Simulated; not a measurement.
Species: the holmium ion Ho25+. Configuration: [Kr] 4d6 (the NIST ground configuration).

Method: Dirac Kohn-Sham, LDA (Slater exchange, Perdew-Wang correlation), spin-unpolarised, spherical densities, point nucleus; open shells are shared between the two j in proportion to 2j + 1; computed with a radial shooting solver on a logarithmic mesh with Libxc functionals.

Energy parts (hartree):
total: -12338.7125
kinetic: 13606.0535
electron-nucleus: -29199.3572
Hartree: 3486.6393
exchange-correlation: -232.0481

Orbitals (lengths in bohr, moments of r in powers of bohr; <r^-3> diverges for s and p1/2; r(max) is where P^2 peaks):
orbital  occ.  eigenvalue (hartree)  <r^-3>      <r^2>   r(max)  small-component weight
1s1/2       2             -2065.067       -  0.0005889  0.01312                6.27e-02
2s1/2       2             -370.0943       -   0.009120  0.07485                1.40e-02
2p1/2       2             -353.7695       -   0.006586  0.05626                1.40e-02
2p3/2       4             -322.3204   11570   0.007808  0.06239                1.29e-02
3s1/2       2             -105.4072       -    0.05983   0.2113                4.52e-03
3p1/2       2             -98.29905       -    0.05536   0.1987                4.46e-03
3p3/2       4             -91.66034    2536    0.06204   0.2114                4.15e-03
3d3/2       4             -79.50101   430.3    0.04883   0.1669                4.03e-03
3d5/2       6             -78.04701   378.1    0.05067   0.1705                3.94e-03
4s1/2       2             -41.73615       -     0.2654   0.4682                1.69e-03
4p1/2       2             -38.81828       -     0.2691   0.4673                1.63e-03
4p3/2       4             -36.99777   705.7     0.2940   0.4901                1.54e-03
4d3/2     2.4             -32.16138   112.6     0.2969   0.4809                1.42e-03
4d5/2     3.6             -31.78613   98.40     0.3044   0.4875                1.39e-03

The highest occupied level is 4d5/2 at -864.94 eV. For comparison, the ionisation energy in NIST's Atomic Spectra Database is 885 eV (theoretical). In exact Kohn-Sham theory the highest level is minus the ionisation energy, but local and semilocal functionals leave it too shallow, through self-interaction and a potential that decays too fast; potentials with the right tail come closer.

Beside tabulated values, note that spin-unpolarised runs miss the spin-polarisation part of the exchange energy of open shells.

Cost: the calculation behind this took 0.11 s (wall time) on one thread (processor not recorded).
